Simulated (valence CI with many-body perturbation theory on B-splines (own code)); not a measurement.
Values are calculated unless marked as measured or tabulated.
## Ladder of approximations for Sg CII

Method: relativistic CI+MBPT: three valence electrons over a frozen Dirac-Fock core [He], radial functions for each j: 11 s, 11 p, 9 d, 7 f, 5 g, 2 h, 1 i, with the one-electron correlation potential Σ1, the two-electron term Σ2, the three-electron term Σ3, Breit, model QED; selected CI, second order for the rest (own B-spline code, finite nucleus).

No measured spectrum was set against this ion. As an estimate, large intervals hold to a few tenths of a per cent, small ones and those within an open d or f shell to about a per cent.

Each rung adds one term. CI alone is the Dirac-Coulomb CI over the frozen core; QED comes last and gives the full result, which names the levels. Energies are above (2s^2 2p1/2) J=1/2 on the same rung, in × 10³ cm⁻¹.

Levels are named by their leading jj configuration (3d3/2^4 stands for four electrons in 3d with j = 3/2), which in mixed levels can hold well under half, so a name can repeat and another be missing. Letters in brackets count levels of one name in rising energy.

```csv
Level,CI alone,Σ1,Σ2,Σ3,Breit,QED,Full
(2s 2p1/2^2) J=1/2,3980.3,-6.54,-4.39,-0.45,+668.88,-540.50,4097.4
(2s^2 2p3/2) J=3/2,68889,+6.40,-0.69,-0.79,-784.86,-19.09,68090
(2s 2p1/2 2p3/2) J=3/2 [a],71652,-0.07,-1.90,-0.63,-222.40,-551.85,70875
(2s 2p1/2 2p3/2) J=5/2,72274,-0.08,-2.65,-0.86,-533.88,-551.58,71186
(2s 2p1/2 2p3/2) J=3/2 [b],73193,-0.07,-4.00,-1.41,-346.48,-552.63,72288
(2s 2p1/2 2p3/2) J=1/2,73099,-0.08,-4.72,-1.36,-215.24,-552.68,72324
(2p1/2^2 2p3/2) J=3/2,77153,-6.51,-8.42,-1.51,+368.53,-1083.8,76421
(2s 2p3/2^2) J=5/2,140915,+6.45,-2.00,-1.14,-1179.5,-563.44,139176
(2s 2p3/2^2) J=1/2,142141,+6.46,-2.44,-1.50,-888.51,-564.47,140690
(2s 2p3/2^2) J=3/2,142308,+6.46,-4.21,-1.48,-1039.0,-564.67,140705
(2p1/2 2p3/2^2) J=3/2,145373,-0.14,-5.80,-1.48,-492.85,-1107.7,143765
(2p1/2 2p3/2^2) J=5/2,145742,-0.14,-5.41,-1.48,-748.55,-1107.5,143879
(2p1/2 2p3/2^2) J=1/2,146268,-0.14,-5.15,-1.49,-411.12,-1108.1,144742
(2p3/2^3) J=3/2,214998,+6.40,-3.94,-1.48,-1255.1,-1122.2,212622
(2s^2 3s) J=1/2,213644,+8.11,-0.71,-1.48,-904.99,+47.42,212792
(2s^2 3p1/2) J=1/2,214897,+6.44,-0.96,-1.48,-747.05,-121.48,214032
(2s 2p1/2 3s) J=1/2 [a],216257,+1.73,-1.24,-1.48,-358.65,-480.86,215416
(2s 2p1/2 3s) J=3/2,216705,+1.66,-2.60,-1.48,-543.76,-482.59,215676
(2s 2p1/2 3s) J=1/2 [b],217165,+1.71,-1.60,-1.48,-449.94,-481.85,216231
(2s 2p1/2 3p1/2) J=1/2 [a],217274,+0.10,-1.26,-1.48,-200.23,-646.28,216425
(2s 2p1/2 3p1/2) J=3/2,217737,+0.10,-2.51,-1.48,-420.03,-645.33,216668
(2s 2p1/2 3p1/2) J=1/2 [b],218420,+0.14,-3.91,-1.48,-252.55,-643.92,217518
(2p1/2^2 3s) J=1/2,220901,-4.74,-6.25,-1.48,+281.83,-1014.0,220157
(2p1/2^2 3p1/2) J=1/2,221805,-6.28,-7.16,-1.48,+428.46,-1173.7,221045
(2s^2 3p3/2) J=3/2,235238,+8.15,-1.12,-1.48,-971.88,-109.01,234163
(2s^2 3d3/2) J=3/2,236004,+8.50,-1.11,-1.45,-1023.4,-141.92,234844
(2s 2p1/2 3p3/2) J=3/2 [a],237818,+1.69,-1.47,-1.48,-402.80,-641.03,236773
(2s 2p1/2 3p3/2) J=5/2,238311,+1.70,-2.72,-1.48,-615.98,-639.40,237053
(2s 2p1/2 3p3/2) J=3/2 [b],238360,+1.69,-2.95,-1.48,-570.64,-639.96,237146
(2s 2p1/2 3p3/2) J=1/2,238373,+1.68,-3.10,-1.48,-542.34,-641.17,237187
(2s 2p1/2 3d3/2) J=3/2 [a],238432,+2.06,-1.19,-1.45,-413.86,-672.66,237345
```

The middle columns are the shifts that each term adds.

**Question.** How does the ionisation energy move along the ladder, and which term matters most?

**Answer.** CI alone 45825, + Σ1 45826, + Σ2 45826, + Σ3 45826, + Breit 45695, + QED 45678 eV. The largest step is Breit, -131 eV. NIST lists 45700 ± 500 eV (theoretical).

Time and hardware: the run behind this took 2.3 min (wall time) on one thread of Intel Xeon Platinum 8375C (Ice Lake). The host was shared with other jobs, which can slow a run.
